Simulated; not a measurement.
All-electron atom: the rhodium ion Rh+ in [Kr] 4d7.5 5s0.5 (fractional occupations, a model configuration).

All-electron calculation, scalar-relativistic Kohn-Sham, SOGGA, spin-polarised, spherical densities, point nucleus; open shells are filled with parallel spins first (spin-orbit coupling, left out, can overturn this in heavy ions). Program: a radial shooting solver on a logarithmic mesh with Libxc functionals.

Energy parts (eV):
total: -130100.664
kinetic: 134737.395
electron-nucleus: -313712.344
Hartree: 52562.429
exchange-correlation: -3688.144

Orbitals (lengths in bohr, moments of r in powers of bohr; <r^-3> diverges for s and p1/2):
| orbital | occ. | eigenvalue (eV) | <1/r> | <r^4> | <r^-3> |
|---|---|---|---|---|---|
| 1s up | 1 | -23034.69 | 47.03 | 5.374e-06 | - |
| 1s down | 1 | -23034.68 | 47.03 | 5.373e-06 | - |
| 2s up | 1 | -3347.836 | 10.65 | 0.0009707 | - |
| 2s down | 1 | -3347.457 | 10.65 | 0.0009706 | - |
| 2p up | 3 | -3001.861 | 10.32 | 0.0006951 | 3242 |
| 2p down | 3 | -3001.569 | 10.32 | 0.0006950 | 3243 |
| 3s up | 1 | -605.8318 | 3.708 | 0.04708 | - |
| 3s down | 1 | -605.6061 | 3.708 | 0.04703 | - |
| 3p up | 3 | -492.1226 | 3.532 | 0.05091 | 564.5 |
| 3p down | 3 | -491.8701 | 3.533 | 0.05082 | 564.4 |
| 3d up | 5 | -310.1839 | 3.306 | 0.05110 | 76.49 |
| 3d down | 5 | -309.8180 | 3.306 | 0.05095 | 76.48 |
| 4s up | 1 | -92.6487 | 1.401 | 1.794 | - |
| 4s down | 1 | -90.9850 | 1.405 | 1.780 | - |
| 4p up | 3 | -60.6085 | 1.252 | 2.848 | 88.87 |
| 4p down | 3 | -58.8479 | 1.256 | 2.826 | 89.57 |
| 4d up | 5 | -15.7820 | 0.8955 | 15.29 | 6.660 |
| 4d down | 2.5 | -13.9186 | 0.8938 | 16.42 | 6.667 |
| 5s up | 0.5 | -11.8638 | 0.4468 | 136.5 | - |
| 5s down | 0 | -10.5020 | 0.4325 | 156.4 | - |
| 5p up | 0 | -6.8789 | 0.3428 | 392.8 | 6.091 |
| 5p down | 0 | -5.8622 | 0.3260 | 482.0 | 5.239 |

The highest occupied level is 5s up at -11.864 eV. Summed over all electrons, <r^2> = 38.84 bohr^2, which gives a Langevin (diamagnetic) susceptibility term of -30.8 x 10^-6 cm^3/mol. Spin moment in Bohr magnetons: 3. The density falls to 0.001 e/bohr^3 at r = 3.90 bohr.

Cost: the run behind this needed 0.32 s (wall time) on one thread (processor not recorded).
